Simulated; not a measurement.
Consider the hydrogenolysis of a C–Zn bond: `C[C](=S)[ZnH]` + H₂ → `CC=S` + `[ZnH2]`.

Calculated with an electronic-structure code (gas phase, PBE0-D4/def2-TZVP geometries, no zero-point term in ΔE). CCSD(T)/CBS is the MP2 limit (def2-TZVPP, def2-QZVPP) plus CCSD(T) − MP2 in def2-TZVPP, frozen cores. This one scheme is used for every species. Scalar relativity is left out up to krypton.

| level | ΔE (kJ/mol) |
| --- | --- |
| SCS-MP2/def2-TZVPP | -21.7 |
| HF/def2-QZVPP | -50.3 |

What does CCSD(T)/CBS give? (Estimate.)

Computed: -15.0 kJ/mol. The listed levels differ from it by -6.7, -35.3 kJ/mol.

Largest T1 diagnostic among the species: 0.019.

Leaving LDA and LC-ωPBE aside and taking each functional with its dispersion term where it has one, the values, not all of them listed here, spread over 17.9 kJ/mol, from B97M-V to revPBE-D4. LDA lies +5.9 kJ/mol from PBE without D4. From PBE to PBE0 (25 % exact exchange), in def2-TZVPP and without D4, ΔE moves by −6.7 kJ/mol. At CCSD(T), def2-SVP lies −10.0 kJ/mol from the extrapolated value and def2-TZVPP −5.5 kJ/mol.

CCSD(T)/CBS has its own doubt, a few kJ/mol, so smaller differences from it don't rank the levels.

Wall-clock times of runs on species here (2 to 8 atoms): CCSD(T)/def2-QZVPP single point, 0.15 s on 2 threads; PBE0-D4/def2-TZVP vibrational analysis (4 runs), 0.15 s to 1.7 min each on 2 to 4 threads. The processor was Arm Neoverse V1 (where recorded). Some hosts were shared, and the program was a development build.
